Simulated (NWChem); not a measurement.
```
                 SMILES  formula       geometry optimised at
-  --------------------  -------  --------------------------
A                   BOC    CH5BO               PBE0/def2-SVP
B          [O]([GaH2])C   CH5GaO               PBE0/def2-SVP
C  [CH3][In]([CH3])[OH]  C2H7InO               PBE0/def2-SVP
D                [ZnH2]     ZnH2  B3LYP/6-31G* (spherical d)
```

### Question
Rank by static isotropic polarisability, lowest first, as NWChem gives it at B3LYP/def2-SVPD; def2 core potentials past Kr. Flexible species stand in one conformer each, which need not be the lowest.

### Answer
D (28.6 bohr³), A (34.2 bohr³), B (48.5 bohr³), C (68.7 bohr³)
